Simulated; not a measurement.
`[CH3][SnH]([Cl])[O][SiH3]` + `O[AsH2]` → `[SiH3]O[AsH2]` + `[CH3][SnH]([OH])[Cl]` at 400 K and 1 bar (ligand exchange at the Si–O bond).

Computed with an electronic-structure code on PBE0-D4/def2-TZVP structures; ΔE is electronic, products minus reactants. CCSD(T)/CBS is the MP2 limit (def2-TZVPP, def2-QZVPP) plus CCSD(T) − MP2 in def2-TZVPP, frozen cores. Elements past krypton have def2 core potentials. For As, Sn outer-core shells are correlated without core-valence functions, which leaves a few kJ/mol of doubt a bond. Scalar relativity is left out up to krypton. Each species was taken in one conformer, which may not be the lowest.

| species | CCSD(T)/CBS energy (Eh) | H − E (kJ/mol) | S (J/(mol·K)) |
| --- | --- | --- | --- |
| `[CH3][SnH]([Cl])[O][SiH3]` | -1080.43028 | 236.2 | 480.0 |
| `O[AsH2]` | -2311.97217 | 94.9 | 282.5 |
| `[SiH3]O[AsH2]` | -2602.28728 | 145.6 | 365.5 |
| `[CH3][SnH]([OH])[Cl]` | -790.11028 | 184.4 | 404.9 |

H − E and S are ideal-gas, rigid-rotor, harmonic terms from PBE0-D4/def2-TZVP, for one conformer and one mirror image of each species. 1 Eh = 2625.50 kJ/mol, R = 8.31446 J/(mol·K).

Q: By hand: ΔE, ΔH, ΔS and ΔG.

A: ΔE = (-2602.28728) + (-790.11028) − (-1080.43028) − (-2311.97217) = 0.00489 Eh = 12.8 kJ/mol. Δ(H − E) = 145.6 + 184.4 − 236.2 − 94.9 = -1.1, so ΔH = 11.7 kJ/mol. ΔS = 365.5 + 404.9 − 480.0 − 282.5 = 7.9 J/(mol·K). ΔG = 11.7 − 400 × (7.9)/1000 = 8.5 kJ/mol.

Q: By hand: the equilibrium constant, and the temperature at which ΔG would vanish if ΔH and ΔS stayed fixed.

A: log₁₀ K = −ΔG/(RT ln 10) = -1.1. ΔG = 0 at ΔH/ΔS = 1481 K, though so small a ΔS makes that figure unsure.

The number of gas molecules stays the same, so ΔS is small and ΔH decides. A doubt of 5 kJ/mol in ΔE shifts log₁₀ K by 0.7 here. Other conformers and mirror images would add mixing entropy, several J/(mol·K) or more a flexible species. Modes under 60 cm⁻¹, often nearly free rotors, make the harmonic entropy too high. These are equilibria of isolated gas molecules and say nothing of rates. Largest T1 diagnostic: 0.012 (customary marks: 0.02 for closed shells, 0.045 for open ones).

Wall-clock times of runs on species here (5 to 12 atoms): PBE0-D4/def2-TZVPP single point (4 runs), 1.1 to 4.3 s each on 2 to 4 threads, plus one NVIDIA H100 GPU for one of the runs; MP2/def2-QZVPP single point (4 runs), 6.5 to 23 s each on 2 to 4 threads, plus one NVIDIA H100 GPU for one of the runs; PBE0-D4/def2-TZVP relaxation (4 runs), 8 s to 2.2 min each on 2 to 4 threads, plus one NVIDIA H100 GPU for one of the runs; PBE0-D4/def2-TZVP vibrational analysis (4 runs), 28 s to 2.4 min each on 2 to 4 threads, plus one NVIDIA H100 GPU for one of the runs. They ran on AMD EPYC 7R13 or Arm Neoverse V1. The hosts and some GPUs were shared, so the times are rough. The program was a development build.
